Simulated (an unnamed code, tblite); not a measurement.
Species of one formula, C10H14CoF6N2O4 (quartet), each relaxed with r2SCAN-D4/def2-SVP in the unnamed code.

The xTB rows come from tblite. Correlated methods freeze 27 core orbitals; core or outer-core shells of Co are correlated, in sets that lack core-valence functions. Single mean-field runs in def2-SVP, def2-TZVP are fitted with def2-universal-jkfit.

Run but left out: HF/STO-3G (A: ⟨S²⟩ 5.04, where a pure state has 3.75).

Other spin states weren't relaxed.

A: trans-Co(NH3)2(tfac)2 (C10H14CoF6N2O4)

| atom | x (Å) | y (Å) | z (Å) |
| --- | --- | --- | --- |
| C1 | -2.669 | 1.219 | 0.450 |
| C2 | -4.048 | 1.555 | -0.063 |
| C3 | -2.377 | 1.449 | 1.825 |
| C4 | -1.090 | 1.334 | 2.368 |
| C5 | -0.877 | 1.743 | 3.832 |
| C6 | 2.670 | -1.220 | -0.450 |
| C7 | 4.049 | -1.560 | 0.062 |
| C8 | 2.377 | -1.446 | -1.825 |
| C9 | 1.090 | -1.331 | -2.367 |
| C10 | 0.874 | -1.738 | -3.831 |
| Co11 | 0.001 | 0.001 | 0.002 |
| F12 | -0.401 | 0.704 | 4.537 |
| F13 | -2.000 | 2.162 | 4.442 |
| F14 | 0.022 | 2.735 | 3.913 |
| F15 | 1.995 | -2.160 | -4.442 |
| F16 | 0.402 | -0.696 | -4.535 |
| F17 | -0.028 | -2.727 | -3.913 |
| N18 | 0.957 | 1.684 | -0.945 |
| N19 | -0.956 | -1.684 | 0.946 |
| O20 | -1.843 | 0.779 | -0.395 |
| O21 | -0.030 | 0.937 | 1.811 |
| O22 | 1.845 | -0.780 | 0.396 |
| O23 | 0.030 | -0.936 | -1.808 |
| H24 | 1.767 | 1.416 | -1.508 |
| H25 | 1.281 | 2.367 | -0.257 |
| H26 | 0.304 | 2.162 | -1.568 |
| H27 | -0.300 | -2.173 | 1.558 |
| H28 | -1.290 | -2.358 | 0.254 |
| H29 | -1.758 | -1.416 | 1.519 |
| H30 | -4.417 | 0.726 | -0.686 |
| H31 | -3.979 | 2.435 | -0.723 |
| H32 | -4.765 | 1.772 | 0.739 |
| H33 | -3.171 | 1.829 | 2.467 |
| H34 | 4.413 | -0.743 | 0.703 |
| H35 | 4.769 | -1.759 | -0.743 |
| H36 | 3.980 | -2.455 | 0.701 |
| H37 | 3.171 | -1.827 | -2.469 |

B: cis-Co(NH3)2(tfac)2 (C₁₀H₁₄CoF₆N₂O₄)

```xyz
37

C     0.464    1.415   -1.386
C     1.544    1.480   -2.435
C     0.325    2.511   -0.490
C    -0.619    2.554    0.537
C    -0.739    3.832    1.372
C     0.233   -2.701   -0.496
C     0.274   -3.940   -1.358
C     1.456   -2.174   -0.004
C     1.539   -1.047    0.820
C     2.929   -0.547    1.231
Co   -1.207   -0.275    0.333
F    -1.945    4.398    1.180
F     0.189    4.756    1.082
F    -0.635    3.548    2.680
F     3.192    0.612    0.593
F     3.921   -1.402    0.927
F     2.988   -0.307    2.545
N    -3.015   -0.436   -0.811
N    -2.106   -0.669    2.248
O    -0.239    0.365   -1.353
O    -1.451    1.664    0.887
O    -0.909   -2.201   -0.283
O     0.605   -0.323    1.267
H    -3.013   -1.401   -1.147
H    -2.883    0.161   -1.629
H    -3.940   -0.230   -0.433
H    -2.963   -1.202    2.399
H    -2.251    0.275    2.615
H    -1.379   -1.094    2.827
H     1.248    0.892   -3.315
H     2.451    1.016   -2.010
H     1.797    2.510   -2.724
H     0.975    3.375   -0.625
H     0.066   -3.647   -2.402
H    -0.529   -4.628   -1.051
H     1.244   -4.455   -1.325
H     2.382   -2.686   -0.265
```

Problem. Estimate which lies lowest at each level, and how far above it the others are (kcal/mol).

Solution. 
| level | A | B |
| --- | --- | --- |
| GFN1-xTB | 3.3 | 0.0 |
| GFN2-xTB | 5.3 | 0.0 |
| HF/def2-SVP | 0.0 | 1.2 |
| PBE-D4/def2-SVP | 0.9 | 0.0 |
| PBE-D4/def2-TZVP | 0.0 | 0.4 |
| r2SCAN-D4/def2-TZVP | 0.0 | 0.4 |
| PBE0-D4/def2-SVP | 0.5 | 0.0 |
| PBE0-D4/def2-TZVP | 0.0 | 0.7 |
| r2SCAN0-D4/def2-TZVP | 0.0 | 0.4 |
| RPA@PBE/def2-SVP | 0.0 | 0.5 |
| MP2/def2-SVP | 0.0 | 0.2 |
Point groups (tolerance 0.1 Å): A Ci, B not assigned. A and B have the same bonds, so they are conformers or stereoisomers.

Timing: 20 timed runs behind this (inputs of 37 atoms), on 1 to 2 threads of AMD EPYC 7R13, plus one NVIDIA H100 GPU for 16 of the runs. Among them: PBE-D4/def2-SVP single point in the unnamed code (2 runs), 6 to 6.5 s each on one NVIDIA H100 GPU, with 2 threads; MP2/def2-SVP single point in the unnamed code (2 runs), 7.5 to 11 s each on one NVIDIA H100 GPU, with 2 threads; PBE-D4/def2-TZVP single point in the unnamed code (2 runs), 10 to 11 s each on one NVIDIA H100 GPU, with 2 threads; PBE0-D4/def2-TZVP single point in the unnamed code (2 runs), 14 to 18 s each on one NVIDIA H100 GPU, with 2 threads; r2SCAN0-D4/def2-TZVP single point in the unnamed code (2 runs), 18 to 19 s each on one NVIDIA H100 GPU, with 2 threads. The hosts and some GPUs were shared, so the times are rough. The unnamed code was a development build.
